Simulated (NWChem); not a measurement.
|  | SMILES | formula | geometry optimised at |
|---|---|---|---|
| A | O=C[Si@@H](O)Cl | CH3ClO2Si | B3LYP/6-31G* (spherical d) |
| B | C=CO[SiH3] | C2H6OSi | PBE0/def2-SVP |
| C | O=C[SiH2]C | C2H6OSi | PBE0/def2-SVP |
| D | [SiH2](Cl)OC=O | CH3ClO2Si | B3LYP/6-31G* (spherical d) |

Problem. Rank by dipole moment, lowest first, as NWChem gives it at TPSSh/def2-TZVP. Flexible species stand in one conformer each, which need not be the lowest.

Solution. B (1.01 D), C (1.82 D), D (2.11 D), A (2.79 D)
